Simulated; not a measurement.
Results of a calculation; reference values are marked as such.
Rg, 111 electrons, occupied as [Rn] 5f14 6d10 7s1 (a chosen configuration; the ground configuration is not known). Code: a radial shooting solver on a logarithmic mesh with Libxc functionals. Model: scalar-relativistic Kohn-Sham, PBE, spin-polarised, spherical densities, finite nucleus; open shells are filled with parallel spins first (spin-orbit coupling, left out, can overturn this in heavy ions); Fermi nuclear charge, rms radius 6.05 fm (estimated from 0.836 A^(1/3) + 0.57 fm).

Normalised radial functions P(r) = r R(r), r in bohr:

r           6d up  6d down
0.002518   0.0003   0.0003
0.00344    0.0006   0.0006
0.0047     0.0013   0.0013
0.006421   0.0029   0.0029
0.008772   0.0062   0.0063
0.01198    0.0131   0.0133
0.01637    0.0267   0.0270
0.02237    0.0514   0.0520
0.03056    0.0914   0.0924
0.04174    0.1446   0.1463
0.05703    0.1915   0.1937
0.07791    0.1855   0.1876
0.1064     0.0726   0.0735
0.1454    -0.1320  -0.1335
0.1986    -0.2679  -0.2710
0.2714    -0.1287  -0.1301
0.3737     0.2376   0.2404
0.5106     0.3904   0.3949
0.6975     0.0606   0.0608
0.9529    -0.4843  -0.4904
1.302     -0.7999  -0.8076
1.779     -0.7579  -0.7589
2.43      -0.5241  -0.5178
3.319     -0.2807  -0.2754
4.535     -0.1159  -0.1144
6.195     -0.0349  -0.0349
8.464     -0.0067  -0.0069

6d up: eigenvalue -6.537 eV, 3 radial nodes at r = 0.120, 0.306, 0.723 bohr, <r> = 1.87 bohr, 90 % of the charge inside 2.90 bohr. 6d down: eigenvalue -6.152 eV, 3 radial nodes at r = 0.120, 0.306, 0.723 bohr, <r> = 1.85 bohr, 90 % of the charge inside 2.87 bohr.

The run behind this took 0.37 s (wall time) on one thread (processor not recorded).
